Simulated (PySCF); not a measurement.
Results of a calculation; reference values are marked as such.
# CH3O2Zn2

CH3O2Zn2 is a small molecule (built as: end group CH2), neutral, doublet. The structure, one conformer, was relaxed in the gas phase by PBE0-D3(BJ)/def2-SVP. No frequency run checks that it is a minimum.

SMILES: [CH2][Zn][O][Zn][OH]

```xyz
8

O    -2.493    2.823    0.871
Zn   -1.364    1.462    0.964
O    -0.281    0.121    1.245
Zn    0.724   -0.867    0.198
C     1.824   -1.983   -0.869
H    -2.714    3.100   -0.023
H     1.675   -2.138   -1.945
H     2.676   -2.548   -0.469
```
Atoms count from 1 in this order.

EPR values by unrestricted PBE0, IGLO-III on C O, def2-TZVP-core on Zn, pcH-1 on H (-core: s and p functions uncontracted, three tight s functions added).

Task: Predict g and the largest hyperfine couplings. Where does the spin sit?

Result: g = 1.9989, 2.0024, 2.0029. The spin sits on C5 (112 %, bonded to 1 Zn + 2 H) by Mulliken populations.
```
atom  isotope  isotropic (MHz)  dipolar, principal values (MHz)
  C5      13C             79.5              -72.7, -71.2, 143.9
  H7       1H            -62.1                 -36.2, 0.3, 36.0
  H8       1H            -62.0                 -36.2, 0.2, 36.0
 Zn4     67Zn            -60.4                  -6.1, -1.4, 7.5
  O3      17O              1.6                   -4.4, 1.3, 3.1
 Zn2     67Zn             -0.9                   -0.1, 0.0, 0.1
```

Task: How do the isotropic couplings move with BHandHLYP?

Result: C5 79.5 to 104.8 MHz, H7 -62.1 to -63.5 MHz, H8 -62.0 to -63.3 MHz, Zn4 -60.4 to -62.3 MHz.

Hyperfine couplings lack scalar relativity, which matters from Cu on.

Of two timed runs behind this (inputs of 8 atoms), the shorter needed 3 min of wall time and the longer 3.1 min, on one thread of Intel Xeon Platinum 8488C. The hosts were shared, so the times are rough.
